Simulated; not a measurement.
The numbers below are computed, except where a source is named.
All-electron atom: the magnesium ion Mg3+ in [He] 2s2 2p4 3p1 (not the ground configuration). Code: a radial shooting solver on a logarithmic mesh with Libxc functionals. Model: scalar-relativistic Kohn-Sham, PBE, spin-polarised, spherical densities, point nucleus; open shells are filled with parallel spins first.

Unscreened Slater integrals over Kohn-Sham orbitals (eV). They are taken over the spin-up orbitals.

F0(3p,3p): 11.418
F2(3p,3p): 5.8851
F0(3p,2p): 15.334
F2(3p,2p): 2.9899
G0(3p,2p): 1.2458
G2(3p,2p): 1.2574
F0(3p,2s): 15.146
G1(3p,2s): 0.97932
F0(3p,1s): 17.056
G1(3p,1s): 0.95353
F0(2p,2p): 41.226
F2(2p,2p): 19.108
F0(2p,2s): 39.299
G1(2p,2s): 23.467
F0(2p,1s): 57.653
G1(2p,1s): 7.9793
F0(2s,2s): 38.032
F0(2s,1s): 53.658
G0(2s,1s): 4.4389
F0(1s,1s): 196.17

Derived for the open shells (J is the average intra-shell exchange parameter used in DFT+U). 2p: J = F2/5 = 3.822 eV; in LS coupling 1D lies 6 F2/25 = 4.586 eV above 3P. 3p: J = F2/5 = 1.177 eV.

Run time: the calculation behind this needed 0.08 s of wall time on one thread (processor not recorded).
